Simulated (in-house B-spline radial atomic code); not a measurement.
A run on neutral palladium that did not converge. Method: scalar-relativistic (X2C) revTPSS, spin-polarised, spherical fractional occupations, Fermi nucleus of rms radius 4.5318 fm; computed with a B-spline radial code for spherical atoms.

Command:
```bash
python run_scf.py task.json out
```
Settings (nuclear radius in fm, mass in u):
```
Z                46
configuration    [Ar] 3d10 4s2 4p5.875 4d10 4f0.125
hamiltonian      x2c
method           revtpss,revtpss
spin_polarised   True
nucleus          fermi
rms_radius       4.5318
atomic_mass      105.90348
speed_of_light   137.035999084
```

First and last ten iterations of the last attempt (damped for 15 steps, keeping 80 % of the old Fock matrix, then DIIS):
```
 iter        energy (Eh)    residual
    1       -5044.010815    7.22e-02
    2       -5044.014143    2.13e-03
    3       -5044.014205    1.63e-03
    4       -5044.014224    1.23e-03
    5       -5044.014233    9.21e-04
    6       -5044.014237    6.97e-04
    7       -5044.014239    5.29e-04
    8       -5044.014240    4.03e-04
    9       -5044.014241    3.08e-04
   10       -5044.014241    2.36e-04
  111       -5044.014246    3.49e-06
  112       -5044.014246    4.46e-06
  113       -5044.014246    3.67e-06
  114       -5044.014246    2.58e-06
  115       -5044.014243    1.33e-05
  116       -5044.014244    9.20e-06
  117       -5044.014245    6.80e-06
  118       -5044.014245    5.73e-06
  119       -5044.014245    7.40e-06
  120       -5044.014244    8.43e-06
 not converged after 120 iterations
```

The smallest residual met was 2.2e-06; the threshold is about 5e-07. Over the last five steps the energy moves by less than 1e-06 hartree, but the orbitals didn't meet the threshold. Cost of the run: 6.2 s on 1 thread of Arm Neoverse V1 (shared host).
